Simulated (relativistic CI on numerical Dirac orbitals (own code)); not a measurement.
Radial Dirac CI calculation of Pr¹⁵⁺.

Command:

```sh
python run_levels.py task.json out
```

Input:

```
atom Pr  Z=59  charge=15  electrons=44
nucleus A=141  rms_radius_fm=4.8919
hamiltonian dirac-coulomb  breit=off  qed=on  c_scale=1
orbitals kli  potential=per-configuration
slater_scale 1
correlation none
mixing on
grid step=0.0125 r_max=4.65
scf mixing=0.4 start=green max_iterations=150 tolerance=1e-06 node_fill=0.05
configurations
  [Kr] 4d8
end
```

Output:

```
SCF 1: [Kr] 4d8
 iter      energy (Ha)   residual   last orbital (Ha)
    1     -9054.496616   5.04e+00    -28.35798
    2     -9140.241131   2.43e+00    -20.74888
    3     -9164.827031   2.10e-01    -15.20737
    4     -9164.981485   1.07e-01    -15.49338
    5     -9165.012748   1.28e-02    -15.23017
    6     -9165.013083   5.78e-04    -15.20613
    7     -9165.013083   3.13e-04    -15.20273
    8     -9165.013097   3.34e-06    -15.20344
    9     -9165.013097   3.36e-06    -15.20344
   10     -9165.013097   9.64e-09    -15.20343
orbital energies (Ha): 3p3/2 -56.2527  3d3/2 -46.2529  3d5/2 -45.4924  4s -22.0501  4p1/2 -19.8439  4p3/2 -19.0242  4d3/2 -15.3592  4d5/2 -15.2034
configuration averages (Ha): Dirac-Coulomb, Breit, QED
  4d8                          -9165.013097    0.000000    5.227550
levels: no., configuration, term, J, E (cm-1), weight
   1 4d8                    3F   4                0.0  0.96
   2 4d8                    1D   2            19619.5  0.49
   3 4d8                    3F   3            29841.8  1.00
   4 4d8                    3P   2            47488.9  0.52
   5 4d8                    3P   0            50200.0  0.82
   6 4d8                    3P   1            58782.7  1.00
   7 4d8                    1G   4            65320.4  0.96
   8 4d8                    1D   2            77094.4  0.51
   9 4d8                    1S   0           137490.5  0.82
lowest total energy -9159.976087 Ha
end: converged
```

Against the reference input this run has: SCF tolerance 1e-06, end of the grid at 4.65 bohr, Breit term off. The reference run ends at -9152.157642 Ha with Breit and QED terms.

Run time about 0.064 s of CPU on one thread of Neoverse-V1 (shared host).
